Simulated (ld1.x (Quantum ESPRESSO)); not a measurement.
Pseudopotential generation for Am: TM, PBEsol, scalar-relativistic.

* Element: americium
* Generator: ld1.x (Quantum ESPRESSO) 7.5
* Type: norm-conserving Troullier–Martins (Kleinman–Bylander form)
* Functional: PBEsol
* Relativity: scalar-relativistic
* Frozen core: [Rn]
* Valence charge: 9
* Reference configuration: 5f7 6d0 7s1.5 7p0.5
* Partial waves: 7p (bound): rc 3.55 bohr; 6d (bound, empty): rc 4.20 bohr; 5f (bound): rc 1.10 bohr; 7s (bound): rc 2.95 bohr
* Local potential: the s channel
* Core correction: Bessel-smoothed model core inside 0.55 bohr

All-electron outer shells of the reference configuration (PBEsol, scalar-relativistic, ld1.x):

```tsv
shell	level (eV)	outermost node (bohr)	outermost maximum (bohr)
6s	-51.74	0.73	1.26
6p	-23.74	0.83	1.52
7s	-4.43	1.66	3.39
5f	-3.38	0.41	0.96
6d	-1.81	1.01	2.42
7p	-1.32	2.14	5.06
```

Question: Estimate the cutoffs (Ry, on a coarse ladder) from which the occupation-weighted sum of valence levels, in a spherical-Bessel basis at the reference potential, stays within 10 and 1 mRy of its value at 400 Ry.

Answer: 160 Ry and 200 Ry.

Question: Does the potential have ghost states?

Answer: No extra level below or beside the all-electron valence levels (p, d, f, s tested).

Question: Which valence shell sets the plane-wave cutoff?

Answer: 5f: its level needs 160 Ry to come within 1 mRy, against 10 Ry for 7s.

Question: Tests: 5f7 6d0 7s2 7p0; 5f7 6d0 7s1 7p0; 5f7 6d0 7s0 7p0; 5f6 6d1 7s2 7p0; 5f7 6d0 7s1 7p1; 5f7 6d0 7s0 7p1; 5f7 6d0 7s0 7p2. Which has the largest error in its energy relative to the reference configuration, and how large is it?

Answer: 5f6 6d1 7s2 7p0, with -611 meV (all-electron minus pseudo) on +1.12 eV.

The run behind this took 2 s (wall time) on one thread (processor not recorded).
